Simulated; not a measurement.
Species: Ce III. Configuration: [Kr] 4d10 4f2 5s2 5p5.5 6s0.5 (fractional occupations, a model configuration). Method: scalar-relativistic Kohn-Sham, LDA (Slater exchange, VWN5 correlation), spin-polarised, spherical densities, finite nucleus; open shells are filled with parallel spins first (spin-orbit coupling, left out, can overturn this in heavy ions); Fermi nuclear charge, rms radius 4.8771 fm; computed with a radial shooting solver on a logarithmic mesh with Libxc functionals.

Normalised radial functions P(r) = r R(r), r in bohr:

| r | 5s up | 4f up | 6s up |
|---|---|---|---|
| 0.002903 | 0.0800 | 0.0000 | 0.0328 |
| 0.003379 | 0.0890 | 0.0000 | 0.0365 |
| 0.003934 | 0.0985 | 0.0000 | 0.0404 |
| 0.00458 | 0.1082 | 0.0000 | 0.0444 |
| 0.005289 | 0.1174 | 0.0000 | 0.0481 |
| 0.006158 | 0.1268 | 0.0000 | 0.0520 |
| 0.007168 | 0.1354 | 0.0000 | 0.0555 |
| 0.008345 | 0.1424 | 0.0000 | 0.0584 |
| 0.009715 | 0.1472 | 0.0000 | 0.0604 |
| 0.01131 | 0.1487 | 0.0000 | 0.0610 |
| 0.01317 | 0.1458 | 0.0000 | 0.0598 |
| 0.01533 | 0.1371 | 0.0001 | 0.0562 |
| 0.0177 | 0.1225 | 0.0001 | 0.0502 |
| 0.02061 | 0.0991 | 0.0002 | 0.0406 |
| 0.02399 | 0.0667 | 0.0003 | 0.0273 |
| 0.02793 | 0.0253 | 0.0006 | 0.0103 |
| 0.03251 | -0.0243 | 0.0010 | -0.0100 |
| 0.03785 | -0.0796 | 0.0017 | -0.0327 |
| 0.04407 | -0.1362 | 0.0029 | -0.0559 |
| 0.0513 | -0.1876 | 0.0049 | -0.0769 |
| 0.05924 | -0.2237 | 0.0079 | -0.0917 |
| 0.06897 | -0.2394 | 0.0128 | -0.0981 |
| 0.08029 | -0.2230 | 0.0205 | -0.0913 |
| 0.09347 | -0.1682 | 0.0321 | -0.0687 |
| 0.1088 | -0.0750 | 0.0495 | -0.0303 |
| 0.1267 | 0.0476 | 0.0747 | 0.0201 |
| 0.1475 | 0.1796 | 0.1099 | 0.0742 |
| 0.1717 | 0.2913 | 0.1578 | 0.1197 |
| 0.1983 | 0.3474 | 0.2166 | 0.1421 |
| 0.2308 | 0.3264 | 0.2938 | 0.1326 |
| 0.2687 | 0.2107 | 0.3862 | 0.0839 |
| 0.3128 | 0.0144 | 0.4906 | 0.0023 |
| 0.3642 | -0.2181 | 0.6009 | -0.0932 |
| 0.424 | -0.4191 | 0.7082 | -0.1737 |
| 0.4936 | -0.5176 | 0.8017 | -0.2091 |
| 0.5746 | -0.4645 | 0.8706 | -0.1791 |
| 0.6636 | -0.2687 | 0.9064 | -0.0895 |
| 0.7725 | 0.0505 | 0.9100 | 0.0491 |
| 0.8994 | 0.4088 | 0.8799 | 0.1943 |
| 1.047 | 0.7187 | 0.8211 | 0.3014 |
| 1.219 | 0.9121 | 0.7406 | 0.3328 |
| 1.419 | 0.9588 | 0.6459 | 0.2702 |
| 1.652 | 0.8719 | 0.5444 | 0.1200 |
| 1.923 | 0.6969 | 0.4428 | -0.0878 |
| 2.221 | 0.5020 | 0.3514 | -0.2969 |
| 2.586 | 0.3132 | 0.2641 | -0.4840 |
| 3.01 | 0.1703 | 0.1889 | -0.5984 |
| 3.504 | 0.0796 | 0.1275 | -0.6209 |
| 4.079 | 0.0314 | 0.0801 | -0.5569 |
| 4.749 | 0.0102 | 0.0461 | -0.4339 |
| 5.529 | 0.0026 | 0.0238 | -0.2917 |
| 6.436 | 0.0005 | 0.0107 | -0.1671 |
| 7.433 | 0.0001 | 0.0044 | -0.0837 |
| 8.653 | 0.0000 | 0.0014 | -0.0333 |
| 10.07 | 0.0000 | 0.0004 | -0.0106 |
| 11.73 | 0.0000 | 0.0001 | -0.0027 |

5s up: eigenvalue -53.006 eV, 4 radial nodes at r = 0.0303, 0.120, 0.316, 0.756 bohr, <r> = 1.53 bohr, 90 % of the charge inside 2.20 bohr. 4f up: eigenvalue -16.135 eV, 0 radial nodes, <r> = 1.17 bohr, 90 % of the charge inside 2.06 bohr. 6s up: eigenvalue -14.452 eV, 5 radial nodes at r = 0.0303, 0.120, 0.314, 0.734, 1.81 bohr, <r> = 3.67 bohr, 90 % of the charge inside 5.21 bohr.

Run time: the calculation behind this took 0.26 s (wall time) on one thread (processor not recorded).
